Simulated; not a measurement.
Ionisation ladder of tin, from Sn I to Sn XXII. Each ion is in the ground configuration listed by NIST, and IE = E(next ion) - E(this ion). Calculated with a radial shooting solver on a logarithmic mesh with Libxc functionals: Dirac Kohn-Sham, PBE, spin-unpolarised, spherical densities, point nucleus; open shells are shared between the two j in proportion to 2j + 1.

species	configuration	E (hartree)	IE, Delta-SCF (eV)	<r> HOMO (bohr)	IE, NIST (eV)	kind	error (eV)
Sn I	[Kr] 4d10 5s2 5p2	-6179.00165	6.888	3.30	7.344	exp.	-0.456
Sn II	[Kr] 4d10 5s2 5p1	-6178.74853	13.971	2.94	14.633	exp.	-0.662
Sn III	[Kr] 4d10 5s2	-6178.23511	30.971	2.22	30.506	exp.	+0.465
Sn IV	[Kr] 4d10 5s1	-6177.09694	41.123	2.12	40.74	exp.	+0.383
Sn V	[Kr] 4d10	-6175.58571	77.023	1.07	77.03	exp.	-0.007
Sn VI	[Kr] 4d9	-6172.75516	96.448	1.04	94	theory	+2.448
Sn VII	[Kr] 4d8	-6169.21076	116.87	1.01	113	theory	+4.0
Sn VIII	[Kr] 4d7	-6164.91604	138.20	0.984	135	theory	+3.2
Sn IX	[Kr] 4d6	-6159.83731	160.39	0.960	156	theory	+4.4
Sn X	[Kr] 4d5	-6153.94305	183.39	0.938	184	theory	-0.6
Sn XI	[Kr] 4d4	-6147.20349	207.17	0.917	208	theory	-0.8
Sn XII	[Kr] 4d3	-6139.59032	231.67	0.898	232	theory	-0.3
Sn XIII	[Kr] 4d2	-6131.07643	256.89	0.880	258	theory	-1.1
Sn XIV	[Kr] 4d1	-6121.63584	282.79	0.863	282	theory	+0.8
Sn XV	[Kr]	-6111.24361	384.22	0.797	379	theory	+5.2
Sn XVI	[Ar] 3d10 4s2 4p5	-6097.12364	412.86	0.787	407	theory	+5.9
Sn XVII	[Ar] 3d10 4s2 4p4	-6081.95140	441.90	0.777	437	theory	+4.9
Sn XVIII	[Ar] 3d10 4s2 4p3	-6065.71184	471.31	0.768	466	theory	+5.3
Sn XIX	[Ar] 3d10 4s2 4p2	-6048.39146	501.04	0.759	506	theory	-5.0
Sn XX	[Ar] 3d10 4s2 4p1	-6029.97858	531.04	0.750	537	theory	-6.0
Sn XXI	[Ar] 3d10 4s2	-6010.46325	613.53	0.714	608	theory	+5.5
Sn XXII	[Ar] 3d10 4s1	-5987.91658	645.25	0.707	642.4	semi-emp.	+2.9

Reference values: NIST Atomic Spectra Database (exp. = measured, semi-emp. = semi-empirical, theory = theoretical value adopted there). The ionisation energy per charge of the ion left behind rises most, in proportion, at Sn V ([Kr] 4d10), from 10.281 to 15.405 eV. Against the entries that are not theoretical the mean signed error is -1.3 % and the largest -6.2 %. Spin polarisation and multiplet splitting are left out, so open shells lie too high by an amount that depends on their filling. Sharing an open shell by 2j + 1 raises it above the true ground level by a part of the spin-orbit splitting, which enters the differences from NIST.

Beside tabulated values, note that spin-unpolarised runs miss the spin-polarisation part of the exchange energy of open shells.

Time and hardware: 23 timed runs behind this took 0.09 to 3.5 s of wall time each (median 0.12 s), on one thread (processor not recorded).
